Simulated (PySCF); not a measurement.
B(H)2(OH)(MeCN) (C2H6BNO), SMILES BO.CC#N (of its parts, which are bonded in the computed structure), neutral, multiplicity 1.

Geometry: B3LYP-D3(BJ)/def2-SVP. The structure was generated by enumeration; whether it is a known compound was not checked.

Calculation: TDDFT-PBE/def2-SVPD (PySCF 2.14.0).

Vertical excitations. Gas-phase values at a fixed geometry.

```tsv
state	energy (eV)	λ (nm)	f	main pairs
S1	4.33	286	0.001	HOMO→LUMO 99 %
S2	4.60	270	0.003	HOMO−1→LUMO 98 %
S3	4.71	263	0.009	HOMO−1→LUMO+1 86 %
S4	4.78	259	0.089	HOMO→LUMO+1 82 %, HOMO−1→LUMO+1 13 %
S5	5.08	244	0.001	HOMO→LUMO+2 100 %
S6	5.29	234	0.012	HOMO−1→LUMO+2 99 %
S7	6.35	195	0.028	HOMO−2→LUMO 64 %, HOMO−2→LUMO+1 35 %
S8	6.39	194	0.003	HOMO→LUMO+3 99 %
S9	6.56	189	0.076	HOMO−2→LUMO+1 51 %, HOMO−2→LUMO 25 %, HOMO−1→LUMO+3 19 %
S10	6.63	187	0.043	HOMO−1→LUMO+3 80 %
T1	4.23	293	0	HOMO→LUMO 99 %
T2	4.27	290	0	HOMO→LUMO+1 99 %
T3	4.39	283	0	HOMO−1→LUMO 99 %
T4	4.54	273	0	HOMO−1→LUMO+1 100 %
```
Triplets are in the Tamm–Dancoff approximation, which puts them higher than full response would, so one can lie above its singlet here.
